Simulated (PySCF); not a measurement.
Predicted spectroscopic data

Theory: σ from GIAO-PBE0/pcSseg-1, PBE0-D3(BJ)/def2-SVP geometry, spin–spin couplings from B3LYP/pcJ-1 (spin–dipole term left out of most H,H and C,H couplings), in PySCF 2.14 (no solvent, one computed conformer, one averaged value for each set of equivalent atoms, no relativistic terms).

Referencing at the same level of theory: TMS for ¹H (31.27 ppm) and ¹³C (184.41 ppm). Multiplet labels drop J under 1 Hz and among equivalent protons, and merge close values. Unscaled 3J(H,H) run several per cent high. Vicinal couplings that depend on rotamer populations or ring flexing (ring, CH–CH, X–H and H–F types) are those of the one conformer. Couplings to H on boron are left out. Carbons bonded to boron are broad in practice. Shifts are as computed. Against solution values, carbons near 30 ppm lie about +2 ppm off and those near 130 ppm about +5 ppm. Of 1211 compounds with measured shifts, 218 miss one by over three times the rms of a fit or turn the order of signals round; such compounds aren't used in these exercises.

**1.** 2-methyl-1-butene, C5H10. ¹H NMR (500 MHz, computed): δ 5.06 (d of sext, J = 2.8, 1.4 Hz, 1H), 4.99 (dq, J = 2.8, 2.0 Hz, 1H), 1.97 (qd, J = 8.6, 1.3 Hz, 2H), 1.76 (t, J = 1.7 Hz, 3H), 1.02 (t, J = 8.6 Hz, 3H). ¹³C{¹H} NMR (computed): δ 156.4, 118.4, 35.6, 22.8, 15.7.

**2.** `InChI=1S/C3H7B/c4-3-1-2-3/h3H,1-2,4H2`. ¹H NMR (500 MHz, computed): δ 6.95 (br, 2H), 1.23 (m, 2H), 1.11 (m, 1H), 1.04 (m, 2H). ¹³C{¹H} NMR (computed): δ 17.1, 13.4.

Wall-clock times with 11 to 15 atoms in the input: PBE0/pcSseg-1 NMR shielding (2 runs), 5.3 to 15 s each; B3LYP/pcJ-1 indirect spin-spin coupling (2 runs), 9.1 to 35 s each. They ran on one thread (processor not recorded). This isn't a like-for-like benchmark.
